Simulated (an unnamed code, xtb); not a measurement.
# Relative energy of two isomers of C2H9FSi3

Structure I is `C=C[Si](F)([SiH3])[SiH3]`, a singlet and structure II is `C=C[Si@@H](F)[SiH2][SiH3]`, a singlet. Both are isolated molecules in the gas phase, relaxed with PBE-D3(BJ)/def2-SVP, each in the lowest conformer that the search found.

I (Å):

| atom | x (Å) | y (Å) | z (Å) |
| --- | --- | --- | --- |
| C | 0.6203 | -2.2286 | 0.0554 |
| C | 0.4457 | -1.0961 | -0.6569 |
| F | 0.7468 | 0.3695 | 1.7561 |
| Si | 0.4784 | 0.5982 | 0.1362 |
| Si | 2.2365 | 1.8988 | -0.7480 |
| Si | -1.5944 | 1.6889 | -0.1431 |
| H | 0.6003 | -3.2260 | -0.4167 |
| H | 0.7910 | -2.2006 | 1.1450 |
| H | 0.2770 | -1.1651 | -1.7484 |
| H | 3.5691 | 1.2415 | -0.5075 |
| H | 2.2474 | 3.2766 | -0.1415 |
| H | 2.0209 | 2.0317 | -2.2342 |
| H | -2.7101 | 0.8985 | 0.4865 |
| H | -1.5648 | 3.0687 | 0.4581 |
| H | -1.8626 | 1.8164 | -1.6212 |

II (Å):

```xyz
15

C    -3.4357   -0.6350   -2.5972
C    -2.1528   -1.0276   -2.4601
F    -1.3481    1.6209   -3.0874
Si   -0.7222    0.1601   -2.6410
Si    0.4330    0.3542   -0.5993
Si    1.0918   -1.8070    0.0650
H    -3.6915    0.4102   -2.8416
H    -4.2804   -1.3350   -2.4764
H    -1.9372   -2.0847   -2.2126
H     0.2247   -0.2857   -3.7243
H    -0.4827    0.9376    0.4460
H     1.6463    1.2388   -0.7316
H     1.8398   -1.7820    1.3708
H    -0.1296   -2.6748    0.2211
H     1.9757   -2.4212   -0.9885
```

Runs give these differences E(II) − E(I): GFN2-xTB +0.7 kcal/mol; HF/STO-3G −1.7 kcal/mol (at GFN2-xTB geometries); r2SCAN-D4/def2-SVP −1.8 kcal/mol (at GFN2-xTB geometries).

Estimate E(II) − E(I) at the level CCSD(T)/def2-SVP + ΔMP2/def2-TZVPP.

Calculated at CCSD(T)/def2-SVP + ΔMP2/def2-TZVPP: E(II) − E(I) = −2.2 kcal/mol, so structure II lies lower.

How the difference moves with the method:

| level | geometry | E(II) − E(I) (kcal/mol) | departure from the last row (kcal/mol) | job, with rough time for the two |
| --- | --- | --- | --- | --- |
| GFN2-xTB | GFN2-xTB | +0.7 | +2.8 | optimisation |
| HF/STO-3G | GFN2-xTB | −1.7 | +0.5 | single point, 3.8 s |
| r2SCAN-D4/def2-SVP | GFN2-xTB | −1.8 | +0.4 | single point, 18 s |
| PBE-D3(BJ)/def2-SVP | PBE-D3(BJ)/def2-SVP | −1.6 | +0.6 | optimisation, 4.2 min |
| HF/def2-SVP | PBE-D3(BJ)/def2-SVP | −2.4 | −0.2 | part of the CCSD(T) run |
| MP2/def2-SVP | PBE-D3(BJ)/def2-SVP | −2.4 | −0.3 | part of the CCSD(T) run |
| CCSD(T)/def2-SVP | PBE-D3(BJ)/def2-SVP | −2.3 | −0.1 | single point |
| CCSD(T)/def2-SVP + ΔMP2/def2-TZVPP | PBE-D3(BJ)/def2-SVP | −2.2 |  | single point, 3 min |

As drawn, both hold the same kinds of bond in the same numbers.

GFN2-xTB puts the two in the other order. The largest departure from CCSD(T)/def2-SVP + ΔMP2/def2-TZVPP is that of GFN2-xTB, 2.8 kcal/mol. A small imaginary or near-zero mode remains, so no thermal terms are given. The last row adds to CCSD(T) the change of the MP2 difference between the two basis sets, here +0.1 kcal/mol.

The correlated steps freeze 18 core orbitals. Codes used: unnamed code, xtb 6.7.1; the last row on 2 threads of Intel(R) Xeon(R) Processor @ 2.50GHz (Skylake/Cascade Lake) on a shared host.
